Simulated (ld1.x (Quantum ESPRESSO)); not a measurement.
Pseudopotential generation for neodymium: RRKJ, PW91, scalar-relativistic.

* Element: Nd
* Generator: ld1.x (Quantum ESPRESSO) 7.5
* Type: norm-conserving RRKJ (Kleinman–Bylander form)
* Functional: PW91
* Relativity: scalar-relativistic
* Frozen core: [Kr] 4d10 5s2
* Valence charge: 12
* Reference configuration: 4f4 5p6 5d0 6s1.5 6p0 (charge +0.5)
* Partial waves: 6s (bound): rc 3.40 bohr; 5p (bound): rc 2.60 bohr; 4f (bound): rc 1.00 bohr; 5d (bound, empty): rc 2.80 bohr
* Local potential: the d channel
* Core correction: a·sin(br)/r model core inside 0.90 bohr

All-electron outer shells of the reference configuration (PW91, scalar-relativistic, ld1.x):

```json
{"shell": "4d", "level (eV)": "-119.52", "outermost node (bohr)": "0.29", "outermost maximum (bohr)": "0.62"}
{"shell": "5s", "level (eV)": "-43.36", "outermost node (bohr)": "0.72", "outermost maximum (bohr)": "1.32"}
{"shell": "5p", "level (eV)": "-24.97", "outermost node (bohr)": "0.77", "outermost maximum (bohr)": "1.50"}
{"shell": "6s", "level (eV)": "-5.81", "outermost node (bohr)": "1.77", "outermost maximum (bohr)": "3.64"}
{"shell": "4f", "level (eV)": "-4.62", "outermost node (bohr)": "–", "outermost maximum (bohr)": "0.67"}
{"shell": "5d", "level (eV)": "-4.54", "outermost node (bohr)": "0.88", "outermost maximum (bohr)": "2.21"}
{"shell": "6p", "level (eV)": "-3.19", "outermost node (bohr)": "2.12", "outermost maximum (bohr)": "4.68"}
```

**Question.** Does the generator finish with these settings?

**Answer.** No. ld1.x (Quantum ESPRESSO) 7.5 stopped with "compute_chi: n is too large": the Bessel-function wave could not be built (negative determinant in compute_phi), and the routine for χ then failed on it.

Timing: the run behind this lasted 0.14 s of wall time on one thread (processor not recorded).
